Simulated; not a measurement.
Q: These are the eigenvalues of the occupied orbitals of an atom or ion with whole-number occupations (hartree). Calculated with a radial shooting solver on a logarithmic mesh with Libxc functionals: Dirac Kohn-Sham, PBE, spin-unpolarised, spherical densities, finite nucleus; Fermi nuclear charge, rms radius of each element as measured or else 0.836 A^(1/3) + 0.57 fm.

1s1/2: -5169.108
2s1/2: -1149.150
2p1/2: -1120.006
2p3/2: -924.8423
3s1/2: -427.8619
3p1/2: -415.3498
3p3/2: -366.1119
3d3/2: -347.9328
3d5/2: -337.9782

Which element is it, and in what charge state? The configuration may be excited. Open shells, if any, fill j = l - 1/2 first.

A: Z = 98, californium, charge +73: Cf73+ in [Ar] 3d7. The list shows which subshells hold electrons but not how many an open one holds; the 1s level, -5169.1 hartree, gives Z - s = 101.7 by -(Z - s)^2/2, which with screening and relativity narrows Z to a few neighbours, and the depths of the outer levels then fix element, charge and occupations together.

Cost: the calculation behind this took 0.06 s of wall time on one thread (processor not recorded).
